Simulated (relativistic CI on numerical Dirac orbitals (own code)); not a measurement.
# Lr LXXXIV: computed level list

These numbers are calculated, not measured: Dirac-Coulomb-Breit CI, separate exchange-only KLI orbitals for each configuration, a model potential for QED, unscaled Slater integrals (own radial code, finite nucleus).

Configurations in the expansion (outside the closed core [Ne]): 3s²3p⁶3d², 3s²3p⁵3d³, 3s3p⁶3d³, 3s²3p⁶3d4s, 3s²3p⁶3d4p, 3s²3p⁶3d4d, 3s²3p⁵3d²4s, 3s²3p⁶3d4f, 3s²3p⁵3d²4p, 3s²3p⁶4s², 3s²3p⁵3d²4d, 3s²3p⁶4s4p, 3s3p⁶3d²4s, 3s²3p⁶3d5s, 3s²3p⁶3d5p, 3s²3p⁶4p4d, 3s3p⁶3d²4p, 3s²3p⁶3d5d, 3s²3p⁶3d5f, 3s²3p⁶3d5g, 3s²3p⁶3d6p, 3s²3p⁶3d6f, 3p⁶3d⁴, 3p⁵3d⁵, 3p⁵3d⁴4s, 3s²3p⁶4s4d, 3s²3p⁵4s²4d, 3s²3p⁶4p², 3s²3p⁵4s4p², 3p⁶3d³4s, 3p⁵3d³4s², 3s3p⁶3d4s², 3s3p⁶4s²4p, 3s3p⁶4s²4d. Double excitations out of closed p, d and f shells are left out; levels of such configurations are missing from the list, as are those of other unlisted configurations, and high levels can miss mixing partners. These lack a partner that the ground configuration has and come out too high: 3s²3p⁵3d²4p, 3s²3p⁵3d²4d.

The lowest level is 3s²3p⁶3d² ³F2, with 69 % of that term; Hund's rules for 3s²3p⁶3d² give ³F with J = 2, in agreement.

```csv
No.,Configuration,Term,J,E (eV),%,Next component (%)
1,3s²3p⁶3d²,³F,2,0.000,69,26 ¹D
2,3s²3p⁶3d²,³P,0,39.486,63,37 ¹S
3,3s²3p⁶3d²,³F,3,346.684,100,
4,3s²3p⁶3d²,³P,2,362.804,50,26 ¹D
5,3s²3p⁶3d²,¹G,4,367.342,77,23 ³F
6,3s²3p⁶3d²,³P,1,372.275,100,
7,3p⁵3d³(2D),³D°,2,427.778,28,16 ³F°
8,3p⁵3d³(2D),³P°,1,439.519,25,23 ³D°
9,3p⁵3d³(2D),³F°,3,442.325,26,19 ³G°
10,3p⁵3d³(2D),³P°,0,442.939,52,39 ⁵D°
11,3s²3p⁶3d²,³F,4,705.260,77,23 ¹G
12,3s²3p⁶3d²,¹D,2,720.211,48,46 ³P
13,3s²3p⁶3d²,¹S,0,757.994,63,37 ³P
14,3p⁵3d³(4F),⁵F°,3,758.965,38,23 ³D°
15,3p⁵3d³(4F),⁵G°,4,767.017,33,23 ³F°
16,3p⁵3d³(2P),³P°,2,770.278,22,21 ⁵S°
17,3p⁵3d³(2G),³H°,6,775.813,41,27 ³I°
18,3p⁵3d³(4F),⁵D°,2,776.996,39,23 ³F°
19,3p⁵3d³(2F),³G°,5,777.895,34,33 ³H°
20,3p⁵3d³(4F),⁵D°,1,778.142,39,34 ³D°
21,3p⁵3d³(4F),³G°,3,781.141,42,17 ³D°
22,3p⁵3d³(2G),³F°,4,781.345,26,25 ³H°
23,3p⁵3d³(4F),⁵D°,0,781.796,42,39 ³P°
24,3p⁵3d³(4F),³G°,4,790.703,37,24 ³F°
25,3p⁵3d³(4P),³D°,2,794.787,34,24 ⁵D°
26,3p⁵3d³(2P),³S°,1,796.750,31,25 ³P°
27,3p⁵3d³(2G),³G°,3,797.901,27,25 ³F°
28,3p⁵3d³(2G),¹H°,5,801.692,33,31 ³G°
29,3p⁵3d³(2D),³F°,4,824.944,48,18 ⁵D°
30,3p⁵3d³(2D),³P°,2,831.649,26,23 ³D°
```

Energies count from the lowest computed level; ° marks odd parity. Percentages are summed over parent terms; the parents shown are those of the largest component, closed shells are left out there.

The mean weight of the leading LS term, summed over parents, in these 30 levels is 46 %, and that of the leading jj configuration (from the same eigenvectors) 100 %, so jj coupling describes them better and the LS labels are nominal.

At this charge energies of transitions that change n are usually good to better than 1 %, and those within a shell (Δn = 0) to a few per cent.

LS names give the leading component of a level, which can be under half, so a name can repeat, a term be missing and a line seem to break the LS rules.

Timing: the calculation behind this took 4.9 s of wall time on one thread of Intel Xeon Platinum 8488C (Sapphire Rapids). The host was shared with other jobs, which can slow a run.
